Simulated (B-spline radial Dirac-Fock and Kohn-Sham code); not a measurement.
X-ray scattering factor of Cm¹⁵⁺

System: the Cm¹⁵⁺ ion, configuration [Xe] 4f14 5d10 5f1 6s2.

Model: Dirac-Fock orbitals of the configuration average with a finite nucleus. Program: a radial atomic solver. f₀ is the Fourier transform of the spherical electron density, S the Waller-Hartree incoherent function, and s = sin θ/λ. The electron scattering factor follows from the Mott-Bethe formula f_e = 0.023934 Å⁻¹·(Z − f₀)/s².

```tsv
s (Å⁻¹)	f₀	S	f_e (Å)
0	81.000	0.000	–
0.07	80.325	0.655	76.563
0.08	80.121	0.849	59.381
0.1	79.637	1.300	39.163
0.12	79.054	1.829	28.165
0.15	78.008	2.741	19.138
0.18	76.775	3.759	14.202
0.22	74.879	5.216	10.445
0.26	72.752	6.719	8.231
0.32	69.263	8.962	6.249
0.39	64.973	11.495	4.882
0.47	60.094	14.300	3.890
0.57	54.406	17.721	3.064
0.7	48.029	21.967	2.343
0.85	42.099	26.488	1.786
1.03	36.521	31.398	1.342
1.25	31.127	36.477	0.994
1.52	25.776	41.358	0.727
1.85	20.725	46.182	0.526
2.24	16.758	51.073	0.378
2.73	13.946	56.325	0.264
3.31	11.820	61.178	0.184
4.03	9.476	65.343	0.128
```

f₀ starts at the number of electrons, 81, and has fallen to half at s ≈ 0.90 Å⁻¹. The sum of ⟨r²⟩ over the electrons is 18.87 bohr². For an ion f_e diverges as s goes to zero, because of the net charge.

Values without a named source are computed, but for edge energies of neutral atoms, which are taken from tables.
